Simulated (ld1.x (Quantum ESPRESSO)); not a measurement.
zinc ultrasoft: all-electron and pseudo phase curves

| Quantity | Value |
| --- | --- |
| Element | zinc |
| Generator | ld1.x (Quantum ESPRESSO) 7.5 |
| Type | ultrasoft |
| Functional | BP86 |
| Relativity | fully relativistic |
| Frozen core | [Ne] |
| Valence charge | 20 |
| Reference configuration | 3s2 3p6 3d10 4s1 4p0 (charge +1) |
| Partial waves | 3s (bound): rcut 0.95, rcutus 1.10 bohr; 4s (bound): rcut 0.95, rcutus 1.10 bohr; 3p (bound): rcut 1.10, rcutus 1.45 bohr; 4p (bound, empty): rcut 1.10, rcutus 1.45 bohr; 3d (bound): rcut 1.15, rcutus 1.45 bohr; 3d channel at -1 Ry: rcut 1.15, rcutus 1.45 bohr |
| Local potential | all-electron potential smoothed inside 1.15 bohr (lloc = -1) |
| Core correction | a·sin(br)/r model core, default radius (core density twice the valence density) |
| Augmentation charge | PSQ, inside the norm-conserving radii |

Open shells are filled in proportion to 2j + 1 (rel_dist='average').

The phase is arctan(r·u′/u) with u = r·R(r), unwrapped; energies in Ry, scanned from -12 to 5 Ry. A pole is an energy at which the radial function vanishes at the test radius. The pseudo phase is shifted by a multiple of π to meet the all-electron one at the reference energy, and phase errors are pseudo minus all-electron; the curves can meet again beyond the range given. Levels narrower than the energy grid can be missing from the lists of poles.

Q: For each channel, where are the poles, and over which energies does the pseudopotential scatter like the atom?

A:

```
channel  radius (bohr)  reference energy (Ry)  poles, all-electron  poles, pseudo  unbroken range about the reference energy with phases within 0.05 rad  phase error 1 Ry above the reference energy (rad)
      s           1.60                  -1.04               -10.06         -10.06                                                        the whole range                                             +0.000
   p1/2           1.60                  -0.58                -6.76    -6.77, 4.64                                                              below 0.8                                             -0.016
   p3/2           1.60                  -0.58                -6.52    -6.52, 4.55                                                              below 0.8                                             -0.016
   d3/2           1.60                  -1.48                -0.84          -0.84                                                              below 4.2                                             +0.000
   d5/2           1.60                  -1.45                -0.81          -0.81                                                              below 4.3                                             +0.000
```

The ghost test of this file was not conclusive. Its overlap operator is not positive definite in a basis up to 400 Ry (lowest eigenvalue s -0.05, p1/2 -0.04, p3/2 -0.05), so the file is unfit for use: the generalised eigenproblem breaks down once the basis is large enough, and its test numbers describe a broken file.

Phases in the p3/2 channel:

```csv
E (Ry),all-electron,pseudo
-12.00,1.366,1.356
-11.76,1.363,1.353
-11.52,1.360,1.349
-11.28,1.356,1.345
-11.04,1.352,1.342
-10.80,1.349,1.337
-10.56,1.344,1.333
-10.32,1.339,1.328
-10.08,1.334,1.323
-9.84,1.329,1.317
-9.60,1.322,1.310
-9.36,1.315,1.303
-9.12,1.307,1.294
-8.88,1.297,1.284
-8.64,1.285,1.271
-8.40,1.270,1.255
-8.16,1.249,1.234
-7.92,1.220,1.204
-7.68,1.174,1.155
-7.44,1.084,1.061
-7.20,0.828,0.795
-6.96,-0.458,-0.483
-6.72,-1.395,-1.395
-6.48,-1.588,-1.592
-6.24,-1.666,-1.671
-6.00,-1.709,-1.715
-5.76,-1.737,-1.745
-5.52,-1.758,-1.766
-5.28,-1.776,-1.784
-5.04,-1.790,-1.799
-4.80,-1.804,-1.812
-4.56,-1.816,-1.825
-4.32,-1.828,-1.837
-4.08,-1.840,-1.848
-3.84,-1.852,-1.860
-3.60,-1.864,-1.872
-3.36,-1.877,-1.884
-3.12,-1.890,-1.897
-2.88,-1.903,-1.910
-2.64,-1.918,-1.925
-2.40,-1.934,-1.940
-2.16,-1.952,-1.957
-1.92,-1.971,-1.975
-1.68,-1.992,-1.995
-1.44,-2.015,-2.017
-1.20,-2.041,-2.042
-0.96,-2.071,-2.071
-0.72,-2.104,-2.104
-0.48,-2.143,-2.143
-0.24,-2.188,-2.189
0.00,-2.242,-2.245
0.24,-2.305,-2.313
0.48,-2.380,-2.398
0.72,-2.471,-2.507
0.96,-2.581,-2.647
1.20,-2.713,-2.827
1.44,-2.869,-3.052
1.68,-3.047,-3.312
1.92,-3.238,-3.579
2.16,-3.431,-3.820
2.40,-3.611,-4.019
2.64,-3.770,-4.176
2.88,-3.905,-4.298
3.12,-4.018,-4.395
3.36,-4.111,-4.472
3.60,-4.189,-4.536
3.84,-4.253,-4.590
4.08,-4.307,-4.636
4.32,-4.354,-4.677
4.56,-4.393,-4.714
4.80,-4.427,-4.748
```

Cost: the calculation behind this took 2.5 s of wall time on one thread (processor not recorded).
